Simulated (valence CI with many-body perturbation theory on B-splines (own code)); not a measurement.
Level structure of Cm75+

Computed by relativistic CI+MBPT: three valence electrons over a frozen Dirac-Fock core [Ar], radial functions for each j: 7 s, 7 p, 8 d, 6 f, 4 g, 1 h, with the one-electron correlation potential Σ1, the two-electron term Σ2, the three-electron term Σ3, Breit, model QED; selected CI, second order for the rest, scaled by the run's own slope (own B-spline code, finite nucleus).

The last digits are not significant, and no measured levels were compared; by estimate large intervals hold to a few tenths of a per cent, small ones and those within an open d or f shell to about a per cent. Only levels of the ground parity were solved; by the run's estimate the other parity begins above the list, which can be wrong where configurations are misplaced.

Levels 1 to 7 of 7, with energies above the lowest level, (3d3/2^3) J=3/2. "Leading %" is the weight of the configuration and term that name the level; weights of strongly mixed levels are sums over their largest components and can fall short, so below about 35 % the name and the second component can differ from the true leading terms, or belong to a minority configuration. In the jj column 3d3/2^4 stands for four electrons in 3d with j = 3/2.

```tsv
No.	Configuration	Term	J	E (eV)	Leading %	Second component	g	Leading jj
1	3d3	2D	3/2	0.00	44	38 % 3d3 4F	0.750	3d3/2^3 (100 %)
2	3d3	4F	5/2	238.87	78	20 % 3d3 2D	1.050	3d3/2^2 3d5/2 (100 %)
3	3d3	4P	3/2	247.15	38	35 % 3d3 4F	1.135	3d3/2^2 3d5/2 (100 %)
4	3d3	2H	9/2	250.47	50	40 % 3d3 2G	1.008	3d3/2^2 3d5/2 (100 %)
5	3d3	2G	7/2	252.48	51	25 % 3d3 2F	1.015	3d3/2^2 3d5/2 (100 %)
6	3d3	4P	1/2	254.64	55	45 % 3d3 2P	1.749	3d3/2^2 3d5/2 (100 %)
7	3d3	2D	5/2	289.94	53	25 % 3d3 2F	1.181	3d3/2^2 3d5/2 (100 %)
```

The ionisation energy to 3d2 3F_2 of the next ion comes out as 9817.1 eV (NIST: 9820 ± 100 eV (theoretical)). All 7 levels together are meant to be complete up to 301.54 eV.

The run behind this took 25 s (wall time) on one thread of Arm Neoverse N1. The host was shared, so the time is rough.
